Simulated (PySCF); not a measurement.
Where the electron goes

C7H10.
Cartesian coordinates in Å at the GFN2-xTB level; atoms count from 1:
```
atom  x, y, z in Å
C1     2.7792   -0.3876   -0.3004
C2     1.5098   -0.3290   -0.6594
C3     0.3852   -0.0524    0.2742
C4    -0.7622   -1.0971    0.1952
C5    -1.7073   -0.0081   -0.2898
C6    -1.7551    1.0924    0.7232
C7    -0.6003    1.0102   -0.2242
H8     3.5659   -0.5938   -1.0058
H9     3.0851   -0.2313    0.7214
H10    1.2240   -0.4851   -1.6920
H11    0.7677    0.1301    1.2818
H12   -0.5705   -1.8670   -0.5494
H13   -1.0357   -1.5712    1.1378
H14   -2.4771   -0.1500   -1.0305
H15   -2.4683    1.8835    0.5441
H16   -1.6061    0.8644    1.7691
H17   -0.3412    1.8040   -0.9053
```

Method: TDDFT B3LYP/def2-SVPD, vertical, gas phase, core orbitals frozen in the response (PySCF).

Kohn–Sham orbitals with the atoms that hold most of them (Löwdin shares over 4%, at most four atoms; ? is withheld):

```
orbital  ε (eV)                           atoms
 HOMO-3   -8.88  C5 22%, C4 21%, C3 15%, C7 12%
 HOMO-2   -7.94   C6 30%, C7 17%, C5 14%, C4 7%
 HOMO-1   -7.50                               ?
   HOMO   -7.00   C1 29%, C2 24%, C7 10%, C4 8%
   LUMO    0.11                               ?
 LUMO+1    0.75  C5 12%, H14 10%, H17 9%, C7 8%
 LUMO+2    0.92  H11 16%, C1 12%, H9 11%, C3 9%
```

(1) Which atoms hold the LUMO, and with what shares?

(2) Give the leading atoms of the HOMO-1.

(3) How does S1 compare with the orbital gap of 7.11 eV?

Answers

(1) C1 (bonded to C and 2 H) 34%; C2 (bonded to 2 C and H) 32%; H9 (bonded to C) 6%; H8 (bonded to C) 6%. By element: carbon 66% or more, hydrogen 12% or more.

(2) C5 (bonded to 3 C and H) 27%; C7 (bonded to 3 C and H) 22%; C6 (bonded to 2 C and 2 H) 10%; C3 (bonded to 3 C and H) 7%.

(3) S1 is at 6.57 eV (f = 0.075), 0.54 eV below the gap, made of HOMO→LUMO (50%), HOMO-1→LUMO (47%). Without the coupling terms of the response equations the lowest excitation would equal the gap.

Next come S2 at 6.89 eV (f 0.040), HOMO→LUMO+1 (87%), HOMO→LUMO+3 (8%); S3 at 7.01 eV (f 0.090), HOMO→LUMO+2 (45%), HOMO-2→LUMO (21%), HOMO-1→LUMO (19%); S4 at 7.04 eV (f 0.059), HOMO→LUMO+2 (47%), HOMO-2→LUMO (28%), HOMO-1→LUMO (9%); S5 at 7.20 eV (f 0.0096), HOMO→LUMO+3 (58%), HOMO-1→LUMO+1 (25%).

Löwdin shares depend on the basis, the more so with diffuse functions.

One conformer stands for the species.

Timing: the TDDFT B3LYP/def2-SVPD run behind this (17 atoms in its input) took 51 s on one thread (processor not recorded).
